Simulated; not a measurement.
Consider the cleavage of the Ge–Si bond: `[GeH3][SiH]1CN1` + `CC#CO` → `CC#C[O][GeH3]` + `C1N[SiH2]1`.

Isolated molecules relaxed with PBE0-D4/def2-TZVP; ΔE leaves out vibrations. CCSD(T)/CBS adds triple-zeta CCSD(T) − MP2 to the extrapolated MP2 energy (def2 sets, frozen cores). For Ge outer-core shells are correlated without core-valence functions, which leaves a few kJ/mol of doubt a bond. Scalar relativity is left out up to krypton. One conformer a species, not always the lowest.

| species | MP2/def2-QZVPP energy (Eh) |
| --- | --- |
| `[GeH3][SiH]1CN1` | -2461.81567 |
| `CC#CO` | -191.56034 |
| `CC#C[O][GeH3]` | -2268.66846 |
| `C1N[SiH2]1` | -384.71596 |

(1) Work out ΔE.

Largest T1 diagnostic among the species: 0.013.

Answers

(1) ΔE = (-2268.66846) + (-384.71596) − (-2461.81567) − (-191.56034) = -0.00841 Eh = -5.3 kcal/mol. CCSD(T)/CBS gives -3.5 kcal/mol.

In def2-TZVPP, CCSD(T) changes the Hartree–Fock value by +4.9 kcal/mol (the triples alone add +0.3 kcal/mol) and MP2 changes it by +3.7 kcal/mol.

Wall times of runs on species here (8 to 11 atoms): PBE0-D4/def2-TZVPP single point (4 runs), 1.5 to 3.6 s each; CCSD(T)/def2-TZVPP single point (4 runs), 24 s to 4.4 min each. They ran on 2 to 4 threads of Arm Neoverse V1 or Intel Xeon Platinum 8488C. The hosts were shared, and the program was a development build.
